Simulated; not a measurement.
Species: Md5+. Configuration: [Rn] 5f(5/2: 6, 7/2: 4).

All-electron calculation, Dirac Kohn-Sham, PBE, spin-unpolarised, spherical densities, finite nucleus; Fermi nuclear charge, rms radius 5.89 fm (estimated from 0.836 A^(1/3) + 0.57 fm). Program: a radial shooting solver on a logarithmic mesh with Libxc functionals.

Energy parts (hartree):
part                       energy
total                 -35805.7049
kinetic                46420.0010
electron-nucleus      -94595.3671
Hartree                12939.0708
exchange-correlation    -569.4096

Orbitals (lengths in bohr, moments of r in powers of bohr):
\begin{tabular}{lrrr}
orbital & occ. & eigenvalue (hartree) & <r^4> \\ \hline
1s1/2 & 2 & -5359.231 & 1.174e-07 \\
2s1/2 & 2 & -1040.334 & 0.00001510 \\
2p1/2 & 2 & -1008.240 & 8.325e-06 \\
2p3/2 & 4 & -781.9362 & 0.00001881 \\
3s1/2 & 2 & -272.0010 & 0.0005366 \\
3p1/2 & 2 & -256.9221 & 0.0004451 \\
3p3/2 & 4 & -203.5211 & 0.0008031 \\
3d3/2 & 4 & -179.7885 & 0.0004957 \\
3d5/2 & 6 & -169.6097 & 0.0005824 \\
4s1/2 & 2 & -74.69397 & 0.01041 \\
4p1/2 & 2 & -67.62132 & 0.01031 \\
4p3/2 & 4 & -53.05725 & 0.01735 \\
4d3/2 & 4 & -41.90000 & 0.01724 \\
4d5/2 & 6 & -39.32922 & 0.01975 \\
4f5/2 & 6 & -24.62998 & 0.01813 \\
4f7/2 & 8 & -23.91137 & 0.01933 \\
5s1/2 & 2 & -19.12905 & 0.1671 \\
5p1/2 & 2 & -16.17795 & 0.1913 \\
5p3/2 & 4 & -12.36024 & 0.3245 \\
5d3/2 & 4 & -8.02864 & 0.4851 \\
5d5/2 & 6 & -7.46027 & 0.5635 \\
6s1/2 & 2 & -4.56067 & 3.479 \\
6p1/2 & 2 & -3.62121 & 5.014 \\
6p3/2 & 4 & -2.92386 & 9.085 \\
5f5/2 & 6 & -2.63640 & 2.134 \\
5f7/2 & 4 & -2.54421 & 2.355 \\
\end{tabular}

The highest occupied level is 5f7/2 at -69.232 eV. Summed over all electrons, <r^2> = 41.08 bohr^2, which gives a Langevin (diamagnetic) susceptibility term of -32.5 x 10^-6 cm^3/mol. For comparison, the ionisation energy in NIST's Atomic Spectra Database is 76 eV (theoretical). In exact Kohn-Sham theory the highest level is minus the ionisation energy, but local and semilocal functionals leave it too shallow, through self-interaction and a potential that decays too fast; potentials with the right tail come closer.

Beside tabulated values, note that spin-unpolarised runs miss the spin-polarisation part of the exchange energy of open shells.

Time and hardware: the run behind this took 0.23 s on one thread (processor not recorded).
